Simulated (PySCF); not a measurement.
# Spinor energies of No⁸⁴⁺ (nobelium, charge +84)

Start: [Ar]. Calculated with PySCF 2.14 in an uncontracted even-tempered set (17 s from 36 bohr⁻², ratio 2.4; 15 p from 47 bohr⁻², ratio 2.4; 4 d from 160 bohr⁻², ratio 2.6; 4 f from 250 bohr⁻², ratio 2.6): generalised Hartree-Fock with the X2C-1e Hamiltonian and a Gaussian nucleus; one run each with spin-orbit coupling (SO) switched off, then screened by Boettger's factors.

```json
{"spinor shell": "1s1/2", "electrons": "2", "ε, spin-free (eV)": "-158220.7", "ε, screened SO (eV)": "-158075.2", "weight of nominal j (screened SO)": "1.000", "rms radius, screened SO (bohr)": "0.0129"}
{"spinor shell": "2s1/2", "electrons": "2", "ε, spin-free (eV)": "-37188.7", "ε, screened SO (eV)": "-37145.1", "weight of nominal j (screened SO)": "1.000", "rms radius, screened SO (bohr)": "0.0521"}
{"spinor shell": "2p1/2", "electrons": "2", "ε, spin-free (eV)": "-31281.5", "ε, screened SO (eV)": "-36246.2", "weight of nominal j (screened SO)": "1.000", "rms radius, screened SO (bohr)": "0.0431"}
{"spinor shell": "2p3/2", "electrons": "4", "ε, spin-free (eV)": "-31281.5", "ε, screened SO (eV)": "-29676.1", "weight of nominal j (screened SO)": "1.000", "rms radius, screened SO (bohr)": "0.0537"}
{"spinor shell": "3s1/2", "electrons": "2", "ε, spin-free (eV)": "-14575.2", "ε, screened SO (eV)": "-14562.4", "weight of nominal j (screened SO)": "1.000", "rms radius, screened SO (bohr)": "0.128"}
{"spinor shell": "3p1/2", "electrons": "2", "ε, spin-free (eV)": "-12877.4", "ε, screened SO (eV)": "-14196.3", "weight of nominal j (screened SO)": "1.000", "rms radius, screened SO (bohr)": "0.120"}
```

Problem. Where does 3p3/2 lie, and what is the 3p spin-orbit splitting (screened SO)?

Solution. At -12433.2 eV, 1763.1 eV above 3p1/2.

```csv
quantity,spin-free,screened SO
E (hartree),-27207.20712,-27377.01750
M_J,0,0
⟨J²⟩,0.000,0.000
⟨L²⟩,0.000,0.262
⟨S²⟩,0.000,0.262
```

Breit and QED terms are absent; they matter most for the inner s and p1/2 levels.

Densities and radii are taken from the X2C orbitals without a picture-change correction, which distorts them close to the nucleus.

Without spin-orbit coupling the j labels of p, d and f shells carry no meaning; the spin-free column gives the mean over the occupied spinors of each nl shell.
